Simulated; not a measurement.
Hs14+, 94 electrons, occupied as [Rn] 5f8.

Method: scalar-relativistic Kohn-Sham, r2SCAN, spin-unpolarised, spherical densities, finite nucleus; meta-GGA in the generalised Kohn-Sham scheme; Fermi nuclear charge, rms radius 5.97 fm (estimated from 0.836 A^(1/3) + 0.57 fm); computed with a radial shooting solver on a logarithmic mesh with Libxc functionals.

Energy parts (eV):
| part | energy |
|---|---|
| total | -1155587.89 |
| kinetic | 1484923.34 |
| electron-nucleus | -3013129.76 |
| Hartree | 389591.53 |
| exchange-correlation | -16973.01 |

Orbitals (lengths in bohr, moments of r in powers of bohr):
| orbital | occ. | eigenvalue (eV) | <1/r> | <r> |
|---|---|---|---|---|
| 1s | 2 | -174587.2 | 170.6 | 0.01051 |
| 2s | 2 | -35184.94 | 40.33 | 0.04407 |
| 2p | 6 | -27172.41 | 29.84 | 0.04359 |
| 3s | 2 | -9561.401 | 14.52 | 0.1146 |
| 3p | 6 | -7405.987 | 11.66 | 0.1231 |
| 3d | 10 | -5989.644 | 10.55 | 0.1133 |
| 4s | 2 | -2884.549 | 6.355 | 0.2447 |
| 4p | 6 | -2183.787 | 5.282 | 0.2714 |
| 4d | 10 | -1641.460 | 4.737 | 0.2802 |
| 4f | 14 | -1124.166 | 4.384 | 0.2673 |
| 5s | 2 | -924.7149 | 2.996 | 0.4857 |
| 5p | 6 | -692.2812 | 2.507 | 0.5534 |
| 5d | 10 | -493.7469 | 2.165 | 0.6191 |
| 5f | 8 | -306.2361 | 1.795 | 0.7173 |
| 6s | 2 | -351.4404 | 1.456 | 0.9440 |
| 6p | 6 | -277.3390 | 1.216 | 1.096 |
| 6d | 0 | -209.5167 | 1.030 | 1.277 |
| 6f | 0 | -146.1805 | 0.8317 | 1.583 |
| 7s | 0 | -177.5098 | 0.8202 | 1.660 |
| 7p | 0 | -147.6440 | 0.6926 | 1.927 |

The highest occupied level is 6p at -277.34 eV. Summed over all electrons, <r^2> = 24.59 bohr^2, which gives a Langevin (diamagnetic) susceptibility term of -19.5 x 10^-6 cm^3/mol. The density falls to 0.001 e/bohr^3 at r = 2.27 bohr. The electron density at the nucleus is 2.82e+07 e/bohr^3 (large components only). For comparison, the ionisation energy in NIST's Atomic Spectra Database is 314 eV (theoretical). In exact Kohn-Sham theory the highest level is minus the ionisation energy, but local and semilocal functionals leave it too shallow, through self-interaction and a potential that decays too fast; potentials with the right tail come closer.

Beside tabulated values, note that spin-unpolarised runs miss the spin-polarisation part of the exchange energy of open shells, and scalar-relativistic runs lack spin-orbit coupling.

The calculation behind this took 0.15 s (wall time) on one thread (processor not recorded).
